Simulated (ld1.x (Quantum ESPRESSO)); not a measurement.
# LDA (PZ) PAW dataset for sulfur (S), scalar-relativistic all-electron reference.

The input file (ld1.x (Quantum ESPRESSO) 7.5):

```
&input
   title='S', zed=16., rel=1, dft='PZ', iswitch=3,
   config='[Ne] 3s2 3p3.75',
   nld=2, rlderiv=1.95, eminld=-3.0, emaxld=5.0, deld=0.02
 /
 &inputp
   pseudotype=3, lpaw=.true., tm=.true., lloc=-2, rcloc=1.15,
   nlcc=.true., new_core_ps=.true., rcore=1.25,
   which_augfun='PSQ', rmatch_augfun=0.85,
   file_pseudopw='S.UPF', file_wfcaegen='ae.wfc', file_wfcncgen='nc.wfc', file_beta='beta', file_chi='chi', file_wfcusgen='us.wfc'
 /
4
3S  1  0   2.00   0.00  0.90  1.25  0.0
3S  1  0   0.00  -0.65  0.90  1.25  0.0
3P  2  1   3.75   0.00  1.45  1.80  0.0
3P  2  1   0.00   0.05  1.45  1.80  0.0
 &test
   configts(1)='3s2 3p3.75'
 /
```

Command:

```bash
ld1.x < S.in > S.out
```

Output (shortened: banner, matrices, multipoles, cross overlaps and the repeated all-electron block are left out):

```
Program LD1 v.7.5
     --------------------------- All-electron run ----------------------------

     S
     scalar relativistic calculation

     atomic number is 16.00
     dft =PZ   lsd =0 sic =0 latt =0  beta=0.20 tr2=1.0E-14
     Exchange-correlation= PZ
                           (   1   1   0   0   0   0   0)
     mesh =1151 r(mesh) =  99.72449 a.u. xmin = -7.00 dx = 0.01250
     1 Ry =  13.60569312 eV, c = 137.03599908

     n l     nl                  e(Ry)          e(Ha)          e(eV)
     1 0     1S 1( 2.00)      -176.3929       -88.1965     -2399.9477
     2 0     2S 1( 2.00)       -15.6911        -7.8456      -213.4885
     2 1     2P 1( 6.00)       -11.7021        -5.8510      -159.2150
     3 0     3S 1( 2.00)        -1.4490        -0.7245       -19.7142
     3 1     3P 1( 3.75)        -0.6909        -0.3454        -9.4000

     final scf error:  3.4E-15 reached in  23 iterations

     Etot =    -795.509656 Ry,    -397.754828 Ha,  -10823.460255 eV

     Ekin =     797.887586 Ry,     398.943793 Ha,   10855.813643 eV
     Encl =   -1896.305227 Ry,    -948.152613 Ha,  -25800.546981 eV
     Eh   =     351.179445 Ry,     175.589722 Ha,    4778.039756 eV
     Exc  =     -48.271460 Ry,     -24.135730 Ha,    -656.766673 eV

     normalization and overlap integrals

     s(1S/1S) =  1.000000  <r> =   0.0972  <r2> =    0.0127  r(max) =   0.0633
     s(2S/2S) =  1.000000  <r> =   0.4810  <r2> =    0.2755  r(max) =   0.3877
     s(2P/2P) =  1.000000  <r> =   0.4434  <r2> =    0.2460  r(max) =   0.3254
     s(3S/3S) =  1.000000  <r> =   1.6801  <r2> =    3.2855  r(max) =   1.4048
     s(3P/3P) =  1.000000  <r> =   2.0212  <r2> =    4.8945  r(max) =   1.5919

     ------------------------ End of All-electron run ------------------------

     --------------------- Generating PAW atomic setup --------------------

      Generating local potential from pseudized AE potential:
      Matching radius rcloc =   1.1500
      Enforcing V''(0)=0 (lloc=-2)

      Local pseudo, rcloc= 1.136 Estimated cut-off energy=    23.38 Ry

      Computing core charge for nlcc:

       r > 1.26 : true rho core
      Core charge pseudized with two Bessel functions
      Integrated core pseudo-charge :   1.45
      Wfc-us  3S rcutus= 1.255  Estimated cut-off energy=    27.07 Ry
      Wfc-us  3S rcutus= 1.255  Estimated cut-off energy=    28.11 Ry
      Wfc-us  3P rcutus= 1.781  Estimated cut-off energy=    24.02 Ry
      Wfc-us  3P rcutus= 1.781  Estimated cut-off energy=    25.77 Ry

     Required augmentation: PSQ   radius:    0.850000

     Q pseudized with Bessel functions
     Expected ecutrho=     329.4351 due to l1=  1   l2=  1

     Estimated PAW energy =  -63.320469 Ryd

     ------------------- End of pseudopotential generation -------------------

     Computing logarithmic derivative in   1.95655
     Computing logarithmic derivative in   1.95655
     Computing the partial wave expansion
     R is outside the sphere for l=    0 j= 0.00
     R is outside the sphere for l=    0 j= 0.00
     R is outside the sphere for l=    1 j= 0.00
     R is outside the sphere for l=    1 j= 0.00

     ---------------------- Testing the pseudopotential ----------------------

     S
     scalar relativistic calculation

     atomic number is 16.00   valence charge is  6.00
     dft = SLA  PZ   NOGX NOGC   lsd =0 sic =0 latt =0  beta=0.20 tr2=1.0E-14
     mesh =1151 r(mesh) =  99.72449 xmin = -7.00 dx = 0.01250

     n l     nl             e AE (Ry)        e PS (Ry)    De AE-PS (Ry)
     1 0     3S   1( 2.00)       -1.44896       -1.44898        0.00001
     2 1     3P   1( 3.75)       -0.69088       -0.69089        0.00000

     eps = 3.1E-18  iter =  4

     Etot =    -795.509656 Ry,    -397.754828 Ha,  -10823.460255 eV
     Etotps =   -63.320503 Ry,     -31.660252 Ha,    -861.519333 eV

     Ekin =      26.545240 Ry,      13.272620 Ha,     361.166391 eV
     Encl =     -57.387208 Ry,     -28.693604 Ha,    -780.792745 eV
     Ehrt =      15.792922 Ry,       7.896461 Ha,     214.873653 eV
     Ecxc =     -48.271457 Ry,     -24.135728 Ha,    -656.766631 eV
     (Ecc =      -1.675363 Ry,      -0.837682 Ha,     -22.794475 eV)

     ---------------------- End of pseudopotential test ----------------------
```

Generation and configuration tests took about 1.6 s on one core of a shared server CPU.
